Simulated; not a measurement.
Reaction (cleavage of the B–B bond): `OBB[SiH3]` + CH₃NH₂ → `CNB[SiH3]` + `BO`

Calculated with an electronic-structure code (gas phase, PBE0-D4/def2-TZVP geometries, no zero-point term in ΔE). CCSD(T)/CBS adds triple-zeta CCSD(T) − MP2 to the extrapolated MP2 energy (def2 sets, frozen cores). This one scheme is used for every species. DFT in def2-TZVPP. HSE06 is defined as in plane-wave codes. Each species was taken in one conformer, which may not be the lowest.

`OBB[SiH3]`:

```xyz
10

O     0.915    0.629    2.119
B     0.900    0.868    0.784
B    -0.423    0.658   -0.197
Si   -0.860   -1.088   -1.097
H     1.771    0.784    2.526
H     1.923    1.234    0.240
H    -1.152    1.574   -0.463
H     0.224   -2.108   -1.039
H    -2.035   -1.631   -0.351
H    -1.263   -0.921   -2.522
```

CH₃NH₂:

Z-matrix (Å, degrees):
```
C
N 1 1.453
H 1 1.092 2 109.4
H 1 1.100 2 115.4 3 -121.6
H 1 1.092 2 109.4 3 116.8
H 2 1.012 1 110.6 3 62.6
H 2 1.012 1 110.6 3 -179.3
```

`CNB[SiH3]`:

```xyz
12

C     0.520   -1.660   -1.235
N     0.362   -0.370   -0.599
B    -0.411   -0.079    0.511
Si   -0.486    1.798    1.238
H     0.187   -1.632   -2.277
H    -0.080   -2.394   -0.700
H     1.564   -1.986   -1.220
H     0.890    0.366   -1.044
H    -1.024   -0.982    1.012
H    -1.876    2.339    1.228
H    -0.006    1.863    2.649
H     0.360    2.737    0.438
```

`BO`:

Cartesian coordinates in Å:
```
B -0.079 0.410 -0.056
O 0.367 -0.684 0.594
H 0.050 1.459 0.503
H -0.579 0.314 -1.144
H 0.240 -1.500 0.103
```

(1) Is it downhill or uphill in electronic energy at CCSD(T)/CBS, and by how much? (Estimate.)

(2) What do these levels give: r2SCAN-D4, r2SCANh-D4, HSE06-D4, PBE, BLYP, r2SCANh, r2SCAN0, HF/def2-SVP, CCSD/def2-SVP, SCS-MP2/def2-TZVPP, SCS-MP2/def2-QZVPP, MP2/CBS(def2)? (Best estimate.)

Largest T1 diagnostic among the species: 0.014.

## Answers

(1) The calculation gave: Downhill: ΔE = -176.4 kJ/mol.

(2) Computed: r2SCAN-D4 -173.1, r2SCANh-D4 -173.4, HSE06-D4 -171.1, PBE -170.1, BLYP -173.9, r2SCANh -172.9, r2SCAN0 -173.3, HF/def2-SVP -177.4, CCSD/def2-SVP -192.3, SCS-MP2/def2-TZVPP -183.3, SCS-MP2/def2-QZVPP -181.8, MP2/CBS(def2) -183.8 kJ/mol.

In def2-TZVPP, CCSD(T) changes the Hartree–Fock value by −11.3 kJ/mol (the triples alone add −3.6 kJ/mol) and MP2 changes it by −18.7 kJ/mol. At CCSD(T), def2-SVP lies −20.0 kJ/mol from the extrapolated value and def2-TZVPP −2.4 kJ/mol. Leaving LDA and LC-ωPBE aside and taking each functional with its dispersion term where it has one, the values, not all of them listed here, spread over 17.1 kJ/mol, from CAM-B3LYP-D4 to B97M-V. LDA lies −14.1 kJ/mol from PBE without D4.

Wall-clock times of runs on species here (5 to 12 atoms): HSE06-D4/def2-TZVPP single point, 0.86 s; CAM-B3LYP-D4/def2-TZVPP single point (4 runs), 0.75 to 4.9 s each; LC-wPBE/def2-TZVPP single point (2 runs), 3.2 to 4 s each; B97M-V/def2-TZVPP single point (4 runs), 2.5 to 15 s each; MP2/def2-QZVPP single point (3 runs), 4.9 to 46 s each; PBE0-D4/def2-TZVP vibrational analysis (4 runs), 13 s to 3.5 min each. They ran on 2 threads of Arm Neoverse V1 (where recorded). Some hosts were shared with other jobs. The program was a development build.
